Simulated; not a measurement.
Consider the formal hydrolysis of a B–F bond: `CB(F)[SiH3]` + H₂O → `CB(O)[SiH3]` + H–F.

Isolated molecules relaxed with PBE0-D4/def2-TZVP; ΔE leaves out vibrations. CCSD(T)/CBS is the MP2 limit (def2-TZVPP, def2-QZVPP) plus CCSD(T) − MP2 in def2-TZVPP, frozen cores. This one scheme is used for every species. Functionals use def2-TZVPP. Each species was taken in one conformer, which may not be the lowest.

| species | BLYP-D4 energy (Eh) |
| --- | --- |
| `CB(F)[SiH3]` | -455.98181 |
| H₂O | -76.44924 |
| `CB(O)[SiH3]` | -431.94791 |
| H–F | -100.48156 |

Work out ΔE.

ΔE = (-431.94791) + (-100.48156) − (-455.98181) − (-76.44924) = 0.00158 Eh = +4.1 kJ/mol. CCSD(T)/CBS gives +1.3 kJ/mol.

Largest T1 diagnostic among the species: 0.013.

Leaving LDA and LC-ωPBE aside and taking each functional with its dispersion term where it has one, the values, not all of them listed here, spread over 7.9 kJ/mol, from revPBE-D4 to BHLYP-D4. LDA lies −5.8 kJ/mol from PBE without D4. The D4 term adds −3.5 kJ/mol with B3LYP and −1.9 kJ/mol with PBE0; it sums over pairs of atoms, weighted by their polarisabilities, and B3LYP, whose exchange is more repulsive, gets the larger term.

B3LYP here is the variant with VWN-RPA as its local correlation; programs differ in this.

Wall times of runs on species here (2 to 11 atoms): CCSD(T)/def2-QZVPP single point (2 runs), 0.75 to 1.4 s each; PBE0-D4/def2-TZVP vibrational analysis (4 runs), 0.8 s to 3.1 min each. They ran on 2 threads of Intel Xeon Platinum 8259CL (where recorded). Some hosts were shared with other jobs. The program was a development build.
